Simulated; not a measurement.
Numerical settings for neutral dubnium, [Rn] 5f14 6d3 7s2. Method: scalar-relativistic Kohn-Sham, PBE, spin-polarised, spherical densities, finite nucleus; open shells are filled with parallel spins first (spin-orbit coupling, left out, can overturn this in heavy ions); Fermi nuclear charge, rms radius 5.96 fm (estimated from 0.836 A^(1/3) + 0.57 fm); computed with a radial shooting solver on a logarithmic mesh with Libxc functionals. The defaults (mesh step 0.008 in ln r, mesh end at 40 bohr or more with all orbitals vanishing there, Anderson mixing 0.5 over 9 steps, residual threshold near 1e-9 with the energy settled to 1e-9 hartree or 1e-11 of itself, here a cap of 69 iterations) give E = -39448.267 hartree and 6d at -3.458 eV in 16 iterations. Run on one thread of a shared host, so times are rough (Arm Neoverse V1): 0.42 s of CPU time, 0.42 s wall, 16 iterations on 2440 mesh points. Changes against that run (0 stands for a change within the tolerance of the run):

setting                     iterations         converged  E (mhartree)  e(6d) (meV)  CPU (s)
mesh step in ln r 0.003             16               yes             0            0      1.1
mesh step in ln r 0.02              16               yes      +0.00365            0     0.19
mesh step in ln r 0.03              16               yes       +0.0366            0     0.13
mesh end (bohr) 2                   14  level above zero      +2.3e+04    +9.28e+04      0.3
mesh end (bohr) 1                   14  level above zero     +4.99e+05    +1.02e+06     0.29
residual threshold 0.1              11               yes             0        -0.22     0.33
residual threshold 0.01             11               yes             0        -0.22     0.33
mixing 0.01                         67               yes             0            0      1.4
linear mixing, mixing 0.05          69                no          -131        -45.2      1.7
linear mixing, mixing 0.8           69                no     +5.85e+04    -1.54e+05      3.3
mixing history 2                    21               yes             0            0     0.49
iteration cap 8                      8                no       +0.0217        +2.49     0.25

Settled on a wrong energy, with an occupied level pushed above zero by the early mesh end: mesh end (bohr) 2 (+23 hartree); mesh end (bohr) 1 (+499 hartree). Apart from these: no run marked as converged misses the energy by more than 1 mhartree. A mesh that ends early acts as a hard wall.
